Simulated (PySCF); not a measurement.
Someone meant to run PySCF with M062X/def2-SV(P) on CCl3, charge -1, singlet, geometry from GFN2-xTB.

PySCF was given this input:
```python
from pyscf import gto, scf, dft

mol = gto.Mole()
mol.atom = '''
C 
Cl 1 1.822483
Cl 1 1.822483 2 104.802122
Cl 1 1.822483 2 104.802122 3 -110.068911
'''
mol.basis = 'def2-sv(p)'
mol.charge = -1
mol.verbose = 4
mol.build()

mf = dft.RKS(mol)
mf.xc = 'm062x'
mf.disp = 'd3-bj'
mf.kernel()
```

It wrote (shortened):

```
number of NR pGTOs = 132
number of NR cGTOs = 68
basis = def2-sv(p)
ecp = {}

******** <class 'pyscf.dft.rks.RKS'> ********
method = RKS
initial guess = minao
damping factor = 0
level_shift factor = 0
DIIS = <class 'pyscf.scf.diis.CDIIS'>
diis_start_cycle = 1
diis_space = 8
diis_damp = 0
SCF conv_tol = 1e-09
SCF conv_tol_grad = None
SCF max_cycles = 50
direct_scf = True
direct_scf_tol = 1e-13
XC library pyscf.dft.libxc version 7.1.2
    S. Lehtola, C. Steigemann, M. J. T. Oliveira, and M. A. L. Marques,  SoftwareX 7, 1–5 (2018)
XC functionals = m062x
    Y. Zhao and D. G. Truhlar,  Theor. Chem. Acc. 120, 215 (2008)
    Y. Zhao and D. G. Truhlar,  Theor. Chem. Acc. 120, 215 (2008)
radial grids:
    Treutler-Ahlrichs [JCP 102, 346 (1995); DOI:10.1063/1.469408] (M4) radial grids

becke partition: Becke, JCP 88, 2547 (1988); DOI:10.1063/1.454033
pruning grids: <function nwchem_prune>
grids dens level: 3
symmetrized grids: False
atomic radii adjust function: <function treutler_atomic_radii_adjust>
small_rho_cutoff = 0
Set gradient conv threshold to 3.16228e-05
Initial guess from minao.
tot grids = 70760
Traceback (most recent call last):
  File "input.py", line 18, in <module>
    mf.kernel()
  File "<string>", line 2, in kernel
  File "site-packages/pyscf/scf/hf.py", line 2099, in scf
  File "site-packages/pyscf/scf/hf.py", line 133, in kernel
  File "site-packages/pyscf/scf/hf.py", line 311, in energy_tot
  File "site-packages/pyscf/scf/dispersion.py", line 256, in check_disp
ValueError: Unknown dispersion version d3-bj.
```

Why isn't this the intended calculation, and what should change?

The dispersion key is misspelt. The program stops before any SCF cycle: `ValueError: Unknown dispersion version d3-bj.`. Mend: drop the line, as the mended run does. PySCF's spelling is d3bj, but that would ask for a dispersion correction, which the intended plain M062X calculation does not have.
```diff
 mf.xc = 'm062x'
-mf.disp = 'd3-bj'
 mf.kernel()
```
The mended run converges to -1418.16590 Eh.
